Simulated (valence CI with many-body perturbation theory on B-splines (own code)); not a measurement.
# E1 transitions of Mt94+

Computed by relativistic CI+MBPT: five valence electrons over a frozen Dirac-Fock core [Ne], radial functions for each j: 11 s, 11 p, 10 d, 8 f, 5 g, 2 h, with the one-electron correlation potential Σ1 (screened to all orders), the two-electron term Σ2, the three-electron term Σ3, Breit, model QED; selected single and double excitations, second order for the rest, scaled by the run's own slope (own B-spline code, finite nucleus).

The last digits are not significant, and no measured levels were compared; by estimate large intervals hold to a few tenths of a per cent, small ones and those within an open d or f shell to about a per cent. Among the levels kept, up to 3900 cm⁻¹ of a level comes from second order outside the variational space, and about a tenth of that is noise between levels of different J, which matters for small intervals.

Lines 1 to 50 of 577 in falling wavelength, among levels below 6569.9 eV, chosen from the strongest by gf and those to the six lowest levels. Wavelengths and rates use the calculated energies. Electric multipoles are in the length gauge, E1 and E2 with the static RPA response of the core. Weak lines are less certain than strong ones. Lines between different terms over intervals too small for the method are left out, as are lines whose strength nearly cancels. The highest levels of a list are the least certain.

Levels are named by their leading jj configuration (3d3/2^4 stands for four electrons in 3d with j = 3/2), which in mixed levels can hold well under half, so a name can repeat and another be missing. Letters in brackets count levels of one name in rising energy.

```csv
λ vac (Å),Upper,Lower,A (s⁻¹),S (a.u.)
88.40,(3s^2 3p1/2^2 4p1/2) J=1/2,(3s^2 3p1/2^2 4s) J=1/2,3.65e+10,2.49e-02
46.14,(3s 3p1/2^2 3d3/2 3d5/2) J=9/2,(3s^2 3p1/2 3d3/2 3d5/2) J=7/2 [b],2.58e+10,1.25e-02
43.23,(3s 3p1/2 3p3/2^2 3d3/2) J=9/2,(3s^2 3p3/2^2 3d3/2) J=7/2,3.43e+10,1.37e-02
42.01,(3s 3p1/2 3p3/2 3d3/2^2) J=7/2 [b],(3s^2 3p3/2 3d3/2^2) J=7/2,3.28e+10,9.60e-03
39.81,(3s 3p1/2^2 3p3/2 3d5/2) J=9/2,(3s^2 3p1/2 3p3/2 3d5/2) J=9/2,3.21e+10,1.00e-02
39.58,(3s 3p1/2 3p3/2^2 3d5/2) J=11/2,(3s^2 3p3/2^2 3d5/2) J=9/2,5.54e+10,2.03e-02
39.37,(3s 3p1/2^2 3p3/2^2) J=5/2,(3s^2 3p1/2 3p3/2^2) J=5/2,2.64e+10,4.76e-03
38.99,(3s 3p1/2 3p3/2^2 3d5/2) J=9/2 [b],(3s^2 3p3/2^2 3d5/2) J=7/2,5.59e+10,1.64e-02
38.86,(3s^2 3p1/2 3p3/2 3d3/2) J=3/2 [a],(3s^2 3p1/2 3p3/2^2) J=1/2,6.47e+08,7.49e-05
38.55,(3s 3p1/2 3p3/2^2 3d5/2) J=7/2 [e],(3s^2 3p3/2^2 3d5/2) J=5/2 [b],4.87e+10,1.10e-02
38.30,(3s 3p1/2 3p3/2^3) J=5/2,(3s^2 3p3/2^3) J=3/2,5.56e+10,9.24e-03
38.29,(3s 3p1/2^2 3d5/2^2) J=9/2,(3s^2 3p1/2 3d5/2^2) J=9/2,4.74e+10,1.31e-02
37.87,(3p1/2^2 3p3/2^2 3d3/2) J=7/2,(3s 3p1/2 3p3/2^2 3d3/2) J=7/2 [c],4.18e+10,8.95e-03
37.61,(3s 3p1/2^2 3p3/2 3d5/2) J=9/2,(3s^2 3p1/2 3p3/2 3d5/2) J=7/2 [a],6.86e+10,1.80e-02
37.48,(3s 3p1/2^2 3p3/2^2) J=5/2,(3s^2 3p1/2 3p3/2^2) J=3/2,5.01e+10,7.81e-03
37.47,(3s 3p1/2^2 3d5/2^2) J=9/2,(3s^2 3p1/2 3d5/2^2) J=7/2,8.73e+10,2.27e-02
37.30,(3s^2 3p1/2 3p3/2 3d3/2) J=1/2 [a],(3s^2 3p1/2 3p3/2^2) J=1/2,3.14e+10,1.61e-03
37.18,(3s 3p1/2^2 3d5/2^2) J=5/2,(3s^2 3p1/2 3d5/2^2) J=5/2,6.37e+10,9.68e-03
36.93,(3s 3p1/2^2 3p3/2 3d3/2) J=7/2,(3s^2 3p1/2 3p3/2 3d3/2) J=7/2,4.78e+10,9.50e-03
36.76,(3p1/2^2 3p3/2 3d3/2^2) J=7/2,(3s 3p1/2 3p3/2 3d3/2^2) J=7/2 [b],7.80e+10,1.53e-02
36.76,(3s 3p1/2^2 3d3/2 3d5/2) J=7/2 [a],(3s^2 3p1/2 3d3/2 3d5/2) J=7/2 [a],6.00e+10,1.18e-02
36.75,(3s 3p1/2^2 3p3/2 3d5/2) J=5/2,(3s^2 3p1/2 3p3/2 3d5/2) J=3/2 [a],6.53e+10,9.61e-03
36.74,(3s 3p1/2^2 3d5/2^2) J=5/2,(3s^2 3p1/2 3d5/2^2) J=3/2,7.62e+10,1.12e-02
36.56,(3s 3p1/2^2 3d3/2 3d5/2) J=7/2 [a],(3s^2 3p1/2 3d3/2 3d5/2) J=5/2 [a],5.89e+10,1.14e-02
36.36,(3s^2 3p1/2 3p3/2 3d3/2) J=1/2 [b],(3s^2 3p1/2 3p3/2^2) J=1/2,7.88e+10,3.74e-03
36.29,(3s 3p1/2 3p3/2^2 3d3/2) J=7/2 [c],(3s^2 3p3/2^2 3d3/2) J=7/2,6.60e+10,1.25e-02
36.17,(3s^2 3p1/2 3p3/2 3d3/2) J=3/2 [b],(3s^2 3p1/2 3p3/2^2) J=1/2,8.40e+09,7.85e-04
35.95,(3s 3p1/2^2 3d3/2 3d5/2) J=9/2,(3s^2 3p1/2 3d3/2 3d5/2) J=9/2,6.09e+10,1.40e-02
35.84,(3s^2 3p1/2 3p3/2 3d3/2) J=3/2 [a],(3s^2 3p1/2 3p3/2^2) J=5/2,3.55e+10,3.23e-03
35.35,(3s 3p1/2^2 3d3/2^2) J=3/2,(3s^2 3p1/2 3d3/2^2) J=5/2,1.22e+11,1.06e-02
35.16,(3s 3p1/2 3p3/2^2 3d5/2) J=7/2 [b],(3s^2 3p3/2^2 3d5/2) J=7/2,5.28e+10,9.06e-03
34.93,(3s 3p1/2^2 3d5/2^2) J=3/2,(3s^2 3p1/2 3d5/2^2) J=5/2,1.19e+11,1.00e-02
34.73,(3s^2 3p1/2 3p3/2 3d3/2) J=5/2 [a],(3s^2 3p1/2 3p3/2^2) J=5/2,2.66e+10,3.30e-03
34.45,(3s^2 3p1/2 3d3/2^2) J=5/2,(3s^2 3p1/2 3p3/2 3d3/2) J=7/2,8.91e+10,1.08e-02
34.40,(3s 3p1/2^2 3d3/2 3d5/2) J=7/2 [b],(3s^2 3p1/2 3d3/2 3d5/2) J=9/2,1.08e+11,1.74e-02
34.39,(3s^2 3p1/2 3d3/2 3d5/2) J=5/2 [b],(3s^2 3p1/2 3p3/2 3d5/2) J=7/2 [b],9.73e+10,1.17e-02
34.34,(3s 3p1/2^2 3d5/2^2) J=7/2,(3s^2 3p1/2 3d5/2^2) J=9/2,1.17e+11,1.87e-02
34.33,(3s 3p1/2 3p3/2^2 3d5/2) J=9/2 [c],(3s^2 3p3/2^2 3d5/2) J=9/2,6.97e+10,1.39e-02
34.27,(3s^2 3p1/2 3p3/2 3d3/2) J=3/2 [a],(3s^2 3p1/2 3p3/2^2) J=3/2,4.39e+10,3.49e-03
34.00,(3s 3p1/2 3p3/2^2 3d5/2) J=7/2 [c],(3s^2 3p3/2^2 3d5/2) J=9/2,7.25e+10,1.12e-02
33.76,(3p1/2^2 3p3/2^2 3d3/2) J=5/2,(3s 3p1/2 3p3/2^2 3d3/2) J=7/2 [b],7.95e+10,9.06e-03
33.54,(3s^2 3p1/2 3p3/2 3d3/2) J=3/2 [b],(3s^2 3p1/2 3p3/2^2) J=5/2,9.51e+10,7.08e-03
33.44,(3s 3p1/2 3p3/2^2 3d5/2) J=5/2 [c],(3s^2 3p3/2^2 3d5/2) J=7/2,7.05e+10,7.81e-03
33.32,(3s 3p1/2 3p3/2^2 3d3/2) J=5/2 [e],(3s^2 3p3/2^2 3d3/2) J=7/2,9.61e+10,1.05e-02
33.29,(3s 3p1/2^2 3p3/2 3d5/2) J=7/2 [b],(3s^2 3p1/2 3p3/2 3d5/2) J=9/2,1.00e+11,1.46e-02
33.25,(3s^2 3p1/2 3p3/2 3d3/2) J=5/2 [a],(3s^2 3p1/2 3p3/2^2) J=3/2,2.35e+09,2.56e-04
33.17,(3p1/2^2 3p3/2 3d3/2^2) J=7/2,(3p1/2^2 3p3/2^2 3d3/2) J=5/2,5.64e+10,8.12e-03
33.12,(3s^2 3p1/2 3p3/2 3d3/2) J=7/2,(3s^2 3p1/2 3p3/2^2) J=5/2,7.49e+09,1.07e-03
33.05,(3s^2 3p1/2 3p3/2 3d3/2) J=1/2 [a],(3s^2 3p1/2 3p3/2^2) J=3/2,1.19e+09,4.23e-05
32.86,(3s 3p1/2 3p3/2 3d3/2^2) J=5/2 [e],(3s^2 3p3/2 3d3/2^2) J=7/2,8.47e+10,8.90e-03
```

Timing: the run behind this took 2.1 min on one thread of Intel Xeon Platinum 8488C (Sapphire Rapids). The host was shared with other jobs.
